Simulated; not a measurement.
A set of 12 reactions (substitution), with CCSD(T)/CBS values in kJ/mol:

```json
{"reaction": "`FCB(Cl)O[SiH3]` + `OC(F)[SiH3]` → `FCOC(F)[SiH3]` + `[SiH3]OBCl`", "ΔE": "35.4"}
{"reaction": "`O=C([SiH3])[SiH](F)F` + `[SiH3]S` → `O=C([SiH3])S[SiH3]` + `F[SiH2]F`", "ΔE": "-42.3"}
{"reaction": "`CC(=N)C=O` + `SS` → `O=CSS` + `CC=N`", "ΔE": "-10.4"}
{"reaction": "`CCCC(C)=O` + `[OH][SnH3]` → `CC(=O)[O][SnH3]` + `CCC`", "ΔE": "-77.2"}
{"reaction": "`C[N](C)[AlH][Cl]` + `OBF` → `COBF` + `C[NH][AlH][Cl]`", "ΔE": "26.6"}
{"reaction": "`CC(C)C(C)O` + CH₃NH₂ → `CNC(C)C` + `CCO`", "ΔE": "32.6"}
{"reaction": "`NC(=O)[SiH3]` + `O[SiH2]F` → `O=C([SiH3])O[SiH2]F` + NH₃", "ΔE": "15.5"}
{"reaction": "`ClCCI` + HI → `ICCI` + HCl", "ΔE": "-25.5"}
{"reaction": "`CB1[SiH2]C[SiH2]1` + `CN[Si](O)(F)Cl` → `CN[Si](F)(Cl)OC` + `B1[SiH2]C[SiH2]1`", "ΔE": "107.0"}
{"reaction": "`BC(C)C` + CH₃OH → `COC(C)C` + BH₃", "ΔE": "54.6"}
{"reaction": "`C[CH](C)[InH2]` + `N=C(O)O` → `COC(=N)O` + `C[CH2][InH2]`", "ΔE": "36.1"}
{"reaction": "`NBNC=O` + H₂Te → `O=C[TeH]` + `NBN`", "ΔE": "29.6"}
```

Calculated with an electronic-structure code (gas phase, PBE0-D4/def2-TZVP geometries, no zero-point term in ΔE). CBS: MP2 limit from def2 TZ/QZ plus the TZ coupled-cluster correction, frozen cores. This one scheme is used for every species. DFT in def2-TZVPP. B3LYP here is the variant with VWN-RPA as its local correlation; programs differ in this. Elements past krypton have def2 core potentials. For I, In, Sn, Te outer-core shells are correlated without core-valence functions, which leaves a few kJ/mol of doubt a bond. Each species was taken in one conformer, which may not be the lowest. Close contacts that the SMILES don't draw, and that count in the energies: Sn···O 2.65 Å in `CC(=O)[O][SnH3]`.

Q: Give the mean, mean absolute and largest difference (level minus CCSD(T)/CBS, kJ/mol) for: PBE-D4, r2SCAN-D4, PBE0-D4, ωB97X-V, B2PLYP, PBE, PBE0, B3LYP, HF/def2-TZVPP, HF/def2-QZVPP, MP2/def2-QZVPP, SCS-MP2/def2-QZVPP, MP2/CBS(def2), CCSD/CBS(def2). (Best estimate.)

A: Computed: 
```csv
level,mean,mean absolute,largest
PBE-D4,-1.8,6.6,-17.1
r2SCAN-D4,-2.5,5.7,-13.6
PBE0-D4,0.7,5.0,8.2
ωB97X-V,-0.5,5.8,13.6
B2PLYP,-2.2,4.6,-7.8
PBE,-1.8,7.9,-16.6
PBE0,0.7,6.1,11.0
B3LYP,-2.5,6.6,-11.8
HF/def2-TZVPP,-1.7,13.7,28.3
HF/def2-QZVPP,-1.9,13.6,27.1
MP2/def2-QZVPP,0.2,3.7,-10.3
SCS-MP2/def2-QZVPP,-0.9,1.5,-3.3
MP2/CBS(def2),0.6,4.8,-10.5
CCSD/CBS(def2),1.3,2.3,6.5
```

The largest T1 diagnostic in the set is 0.017, for `O=C([SiH3])S[SiH3]` (customary mark 0.02).

CCSD(T)/CBS is a level of theory with its own doubt, and the functionals carry their triple-zeta basis error, so these figures describe this set and don't rank the functionals.

Wall-clock times of runs on species here (2 to 18 atoms): PBE-D4/def2-TZVPP single point (48 runs), 0.25 to 14 s each on 2 to 4 threads, plus one NVIDIA H100 GPU for 3 of the runs; wB97X-V/def2-TZVPP single point (48 runs), 0.6 to 18 s each on 2 to 4 threads, plus one NVIDIA H100 GPU for 3 of the runs; MP2/def2-QZVPP single point (36 runs), 4.6 to 57 s each on 2 to 4 threads, plus one NVIDIA H100 GPU for 4 of the runs; PBE0-D4/def2-TZVP vibrational analysis (37 runs), 1.5 s to 10 min each on 2 to 4 threads. They ran on various AMD EPYC, Arm Neoverse and Intel Xeon processors (where recorded). Some hosts and some GPUs were shared with other jobs. The program was a development build.
